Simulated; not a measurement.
Question: Cm4+, configuration [Rn] 5f6. Calculated with a radial shooting solver on a logarithmic mesh with Libxc functionals: scalar-relativistic Kohn-Sham, TASK exchange with Perdew-Wang LDA correlation, spin-polarised, spherical densities, finite nucleus; open shells are filled with parallel spins first (spin-orbit coupling, left out, can overturn this in heavy ions); meta-GGA in the generalised Kohn-Sham scheme; Fermi nuclear charge, rms radius 5.8153 fm. Some entries of the table are withheld. Estimate them.

| orbital | occ. | eigenvalue (Ry) | r(max) (bohr) | <1/r> (bohr^-1) |
|---|---|---|---|---|
| 1s down | 1 | -9473.986 | 0.007510 | 132.6 |
| 1s up | 1 | -9473.985 | 0.007510 | 132.6 |
| 2s up | 1 | -1807.114 | 0.04520 | 31.30 |
| 2s down | 1 | -1807.113 | 0.04520 | 31.30 |
| 2p up | 3 | -1479.405 | 0.03909 | 25.51 |
| 2p down | 3 | -1479.403 | 0.03909 | 25.51 |
| 3s up | 1 | -466.3940 | 0.1283 | 11.50 |
| 3s down | 1 | -466.3111 | 0.1283 | 11.50 |
| 3p up | 3 | -376.1191 | 0.1321 | 9.881 |
| 3p down | 3 | -376.0309 | 0.1321 | 9.882 |
| 3d up | 5 | -302.4381 | 0.1082 | 9.113 |
| 3d down | 5 | -302.3682 | 0.1082 | 9.114 |
| 4s up | 1 | -124.9436 | 0.2851 | 5.034 |
| 4s down | 1 | -124.8937 | 0.2851 | 5.032 |
| 4p up | 3 | -95.37798 | 0.3066 | 4.381 |
| 4p down | 3 | -95.33814 | 0.3067 | 4.380 |
| 4d up | 5 | -67.23717 | 0.3092 | 3.955 |
| 4d down | 5 | -67.19056 | 0.3093 | 3.954 |
| 4f up | 7 | -38.03579 | 0.2663 | 3.613 |
| 4f down | 7 | -37.95307 | 0.2665 | 3.613 |
| 5s up | 1 | -31.14722 | 0.5869 | 2.297 |
| 5s down | 1 | -30.91658 | 0.5856 | 2.308 |
| 5p up | 3 | -21.78513 | 0.6539 | 1.970 |
| 5p down | 3 | -21.46690 | 0.6518 | 1.981 |
| 5d up | 5 | -12.29880 | 0.7325 | 1.651 |
| 5d down | 5 | -11.89064 | 0.7287 | 1.662 |
| 6s up | 1 | -7.34164 | 1.225 | (1) |
| 6s down | 1 | -6.96683 | 1.235 | (2) |
| 6p up | 3 | -4.87740 | (3) | 0.8267 |
| 6p down | 3 | -4.59781 | (4) | 0.8017 |
| 5f up | 6 | -3.53644 | 0.9047 | 1.160 |

Answer: 
(1) 6s up <1/r> (bohr^-1): 1.009
(2) 6s down <1/r> (bohr^-1): 0.9913
(3) 6p up r(max) (bohr): 1.447
(4) 6p down r(max) (bohr): 1.469

Timing: the calculation behind this took 0.32 s of wall time on one thread (processor not recorded).
